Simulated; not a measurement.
The bohrium ion Bh2+, configuration [Rn] 5f14 6d4 7s1.

All-electron calculation, scalar-relativistic Kohn-Sham, LDA (Slater exchange, Perdew-Wang correlation), spin-polarised, spherical densities, finite nucleus; open shells are filled with parallel spins first (spin-orbit coupling, left out, can overturn this in heavy ions); Fermi nuclear charge, rms radius 5.97 fm (estimated from 0.836 A^(1/3) + 0.57 fm). Program: a radial shooting solver on a logarithmic mesh with Libxc functionals.

Energy parts (Ry):
total: -82918.6686
kinetic: 105707.5148
electron-nucleus: -217274.1146
Hartree: 29858.7625
exchange-correlation: -1210.8313

Orbitals (lengths in bohr, moments of r in powers of bohr):
orbital  occ.  eigenvalue (Ry)      <r>       <r^4>      <r^2>   <1/r>
1s up       1        -12477.22  0.01070   8.325e-08  0.0001651   166.7
1s down     1        -12477.22  0.01070   8.325e-08  0.0001651   166.7
2s up       1        -2485.135  0.04486  0.00001046   0.002415   39.38
2s down     1        -2485.126  0.04486  0.00001046   0.002415   39.38
2p up       3        -1927.463  0.04412  0.00001161   0.002398   29.46
2p down     3        -1927.455  0.04412  0.00001161   0.002398   29.46
3s up       1        -657.9675   0.1166   0.0003698    0.01561   14.20
3s down     1        -657.9636   0.1166   0.0003698    0.01561   14.20
3p up       3        -508.0643   0.1247   0.0005124    0.01809   11.50
3p down     3        -508.0604   0.1247   0.0005124    0.01809   11.50
3d up       5        -407.7172   0.1146   0.0004076    0.01533   10.43
3d down     5        -407.7113   0.1146   0.0004076    0.01533   10.43
4s up       1        -183.4898   0.2491    0.006990    0.07005   6.227
4s down     1        -183.4827   0.2491    0.006989    0.07005   6.227
4p up       3        -134.8670   0.2759     0.01079    0.08642   5.188
4p down     3        -134.8599   0.2759     0.01079    0.08642   5.188
4d up       5        -96.66063   0.2848     0.01314    0.09316   4.660
4d down     5        -96.65258   0.2848     0.01314    0.09316   4.660
4f up       7        -59.79942   0.2721     0.01241    0.08551   4.312
4f down     7        -59.79189   0.2720     0.01240    0.08551   4.313
5s up       1        -46.06871   0.4962      0.1054     0.2754   2.932
5s down     1        -46.05365   0.4962      0.1054     0.2754   2.932
5p up       3        -30.06790   0.5695      0.1873     0.3640   2.437
5p down     3        -30.05334   0.5694      0.1871     0.3639   2.437
5d up       5        -16.48518   0.6492      0.3386     0.4780   2.065
5d down     5        -16.46825   0.6488      0.3372     0.4773   2.066
5f up       7         -4.06054   0.8323       1.216     0.8183   1.573
5f down     7         -4.02036   0.8262       1.158     0.8042   1.581
6s up       1         -8.59805    1.053       2.174      1.238   1.280
6s down     1         -8.52231    1.048       2.121      1.224   1.287
6p up       3         -4.65596    1.328       5.768      1.979  0.9806
6p down     3         -4.51757    1.315       5.532      1.939  0.9923
6d up       4         -1.68583    1.962       31.59      4.407  0.6466
6d down     0         -1.48003    1.968       33.83      4.475  0.6501
7s up       1         -1.77139    2.540       73.81      7.180  0.4971
7s down     0         -1.56772    2.608       84.71      7.604  0.4840

The highest occupied level is 6d up at -22.937 eV. Summed over all electrons, <r^2> = 61.00 bohr^2, which gives a Langevin (diamagnetic) susceptibility term of -48.3 x 10^-6 cm^3/mol. Spin moment in Bohr magnetons: 5. The spin density at the nucleus is 1043 e/bohr^3 (1s 2, 2s -4, 3s 2, 4s 2, 5s 0, 6s -108, 7s 1149).

Run time: the calculation behind this took 0.33 s on one thread (processor not recorded).
